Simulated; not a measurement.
**Worked example: C3H8Sn + CH2F2 → C2H6Sn + C2H4F2**

Species: C3H8Sn `C=[CH][SnH2][CH3]`, singlet; CH2F2 (difluoromethane) `FCF`, singlet; C2H6Sn `C=[CH][SnH3]`, singlet; C2H4F2 (1,1-difluoroethane) `CC(F)F`, singlet. The partners trade CH3 for H: Sn–CH3 and C–H bonds give way to Sn–H and C–CH3.

Shapes, held fixed at every level: PBE0-D4/def2-TZVP. Flexible molecules stand in one conformer, not always the lowest. Programs: an electronic-structure code. The zero-point and thermal change to 298 K, harmonic and unscaled (PBE0-D4/def2-TZVP), is -6.6 kJ/mol.

At CCSD(T)/def2-TZVPP; 1 Eh = 2625.50 kJ/mol:

| species | energy (Eh) |
| --- | --- |
| C3H8Sn | -332.524689 |
| CH2F2 | -238.710082 |
| C2H6Sn | -293.273971 |
| C2H4F2 | -277.960991 |

Problem. Work out ΔH(298 K) of the reaction at this level.

Solution. 
1. Products less reactants: (-293.273971) + (-277.960991) − [(-332.524689) + (-238.710082)] = -0.000191 Eh = -0.5 kJ/mol.
2. With the thermal change: -0.5 + (-6.6) = -7.1 kJ/mol.

Other levels give -28.1 (HF/def2-SVP) to -1.1 kJ/mol (MP2/def2-TZVPP). No measured value is set beside it here. For atoms past krypton def2 sets carry core potentials with scalar relativity. Outer-core shells of Sn are correlated, in sets that cover them unevenly.

Timing: 24 timed runs behind this (inputs of 5 to 12 atoms) took 0.3 s to 1.9 min of wall time each (median 3.7 s), on 2 to 4 threads of Intel Xeon Platinum 8581C (where recorded). Some hosts were shared with other jobs. The program was a development build.
